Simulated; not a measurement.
The bromine ion Br16+, configuration [Ne] 3s2 3p5.75 3d1.25 (fractional occupations, a model configuration). All-electron calculation, scalar-relativistic Kohn-Sham, LDA (Slater exchange, Perdew-Wang correlation), spin-unpolarised, spherical densities, finite nucleus; Fermi nuclear charge, rms radius 4.1629 fm. Program: a radial shooting solver on a logarithmic mesh with Libxc functionals.

Normalised radial functions P(r) = r R(r), r in bohr:

| r | 2p |
|---|---|
| 0.002346 | 0.0079 |
| 0.003006 | 0.0124 |
| 0.003852 | 0.0195 |
| 0.004897 | 0.0303 |
| 0.006275 | 0.0476 |
| 0.007978 | 0.0734 |
| 0.01022 | 0.1141 |
| 0.0131 | 0.1758 |
| 0.01665 | 0.2642 |
| 0.02134 | 0.3962 |
| 0.02735 | 0.5819 |
| 0.03477 | 0.8230 |
| 0.04455 | 1.1388 |
| 0.05709 | 1.5096 |
| 0.07258 | 1.8836 |
| 0.093 | 2.2153 |
| 0.1182 | 2.3920 |
| 0.1515 | 2.3352 |
| 0.1942 | 2.0004 |
| 0.2468 | 1.4745 |
| 0.3163 | 0.8806 |
| 0.4053 | 0.4077 |
| 0.5152 | 0.1427 |
| 0.6603 | 0.0325 |
| 0.8461 | 0.0044 |
| 1.076 | 0.0003 |
| 1.378 | 0.0000 |
| 1.752 | 0.0000 |
| 2.245 | 0.0000 |
| 2.877 | 0.0000 |

2p: eigenvalue -2093.5 eV, 0 radial nodes, <r> = 0.165 bohr, 90 % of the charge inside 0.268 bohr.

The calculation behind this took 0.06 s of wall time on one thread (processor not recorded).
